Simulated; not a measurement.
Species: C$_{2}$H$_{10}$O$_{2}$Si$_{2}$ (charge 0, singlet). 
Coordinates optimised at B3LYP-D3(BJ)/def2-TZVP:
SMILES: C[Si](O[SiH3])(C)O
```xyz
16

C     -1.5280    -1.3501    -0.6206
Si    -0.7512     0.1878     0.0717
C     -1.5494     0.7807     1.6450
O     -0.8685     1.3178    -1.1296
O      0.8315    -0.0915     0.4298
Si     2.2770    -0.5030    -0.2155
H     -2.5808    -1.1845    -0.8570
H     -1.0232    -1.6580    -1.5385
H     -1.4649    -2.1740     0.0931
H     -2.6086     0.9967     1.4916
H     -1.4663     0.0259     2.4298
H     -1.0676     1.6902     2.0118
H     -0.5665     2.2110    -0.9487
H      2.1143    -1.5671    -1.2355
H      2.9120     0.6755    -0.8514
H      3.1514    -0.9984     0.8702
```
Charge 0, spin multiplicity 1.

Computed values are from the program. Valence correlation only, unless marked. Open shells are spin-unrestricted. No spin-orbit coupling. No relativistic terms. Basis-set limits of correlation are two-point, X^-3; Hartree-Fock from the larger set.

Problem. What is the T1 diagnostic at CCSD/cc-pV(Q+d)Z?

Solution. 0.011.

Problem. What is the atomisation energy De at CCSD(T)/CBS(cc-pV(T+d)Z,cc-pV(Q+d)Z)?

Solution. 6106.2 kJ/mol.

Problem. What is the total energy at CCSD(T)/CBS(cc-pV(T+d)Z,cc-pV(Q+d)Z)?

Solution. -810.7909 Eh.

Problem. What is the dipole moment at CCSD(T)/aug-cc-pV(D+d)Z?

Solution. 0.95 D.
